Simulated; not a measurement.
Program: an electronic-structure code.

Input file:

```yaml
crystal:
  periodic: [false, false, false]
  atoms:
    - { symbol: C, position_ang: [-1.015691, 0.397331, -1.204612] }
    - { symbol: C, position_ang: [0.237187, 0.048725, -0.430041] }
    - { symbol: "N", position_ang: [0.221096, -1.265574, 0.286885] }
    - { symbol: Ge, position_ang: [0.424588, 0.164034, 1.508853] }
    - { symbol: Br, position_ang: [2.589638, 0.491972, 2.316909] }
    - { symbol: H, position_ang: [-1.018661, 1.464011, -1.507116] }
    - { symbol: H, position_ang: [-1.929641, 0.188686, -0.61488] }
    - { symbol: H, position_ang: [-1.069694, -0.224727, -2.126301] }
    - { symbol: H, position_ang: [1.179384, 0.324372, -0.949158] }
    - { symbol: H, position_ang: [1.0556, -1.835778, 0.089944] }
    - { symbol: H, position_ang: [-0.608305, 0.189749, 2.650318] }
basis:
  gaussian: { orbitals: def2-SVP }
hamiltonian:
  xc: revpbe
  dispersion: d4
neb:
  order_check: false
  images: 3
  f_tol: 0.03
  max_iterations: 8
  initial_path: idpp
  climbing: false
  final_atoms:
    - { symbol: C, position_ang: [-1.015691, 0.397331, -1.204612] }
    - { symbol: C, position_ang: [0.237187, 0.048725, -0.430041] }
    - { symbol: "N", position_ang: [0.221096, -1.265574, 0.286885] }
    - { symbol: Ge, position_ang: [0.424588, 0.164034, 1.508853] }
    - { symbol: Br, position_ang: [2.589638, 0.491972, 2.316909] }
    - { symbol: H, position_ang: [-1.018661, 1.464011, -1.507116] }
    - { symbol: H, position_ang: [-1.929641, 0.188686, -0.61488] }
    - { symbol: H, position_ang: [-1.069694, -0.224727, -2.126301] }
    - { symbol: H, position_ang: [1.179384, 0.324372, -0.949158] }
    - { symbol: H, position_ang: [1.0556, -1.835778, 0.089944] }
    - { symbol: H, position_ang: [-0.608305, 0.189749, 2.650318] }
```

Launched with:

```bash
$ dft run input.yaml --threads 2 --pin off --max-ram 3072MiB --backend cpu --events-out ev --progress --plain --runs-dir out
```

Problem. What does the program answer?

Solution. The input was rejected before any iteration.

```
Error: invalid value for `neb.final_atoms`: is identical to crystal.atoms — the two endpoints must differ for a path to exist
```

The revPBE-D4/def2-SVP path search behind this (11 atoms in its input) lasted 0.03 s of wall time on 2 threads of Arm Neoverse V1. The host was shared, so the time is rough. The program was a development build.
